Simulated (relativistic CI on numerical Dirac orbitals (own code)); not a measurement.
# Md²⁺ (5f13) in a crystal field

Calculated by Dirac-Coulomb-Breit CI, KLI orbitals optimised for each configuration, QED by a radiative potential, valence Slater integrals scaled by 0.8, one configuration in a parametric crystal field (own radial code).

Field parameters in Wybourne normalisation. The field is a parameter set, without covalency.

S is read from ⟨S²⟩ = S(S + 1).

Levels (cm⁻¹, degeneracy): 0 (2), 377 (2), 600 (2), 1353 (2), 15989 (2), 16270 (2), 17070 (2).

Problem. Which field gives this pattern?
A. D3d, B20 = -1460, B40 = -2480, B43 = -2690, B60 = 800, B63 = -30, B66 = -660 cm⁻¹
B. D3d, B20 = 820, B40 = -810, B43 = -2800, B60 = -610, B63 = 740, B66 = -90 cm⁻¹
C. D3d, B20 = -1430, B40 = 1160, B43 = -1530, B60 = 250, B63 = -1090, B66 = -60 cm⁻¹

Solution. B. D3d, B20 = 820, B40 = -810, B43 = -2800, B60 = -610, B63 = 740, B66 = -90 cm⁻¹, ground level with S = 0.50.
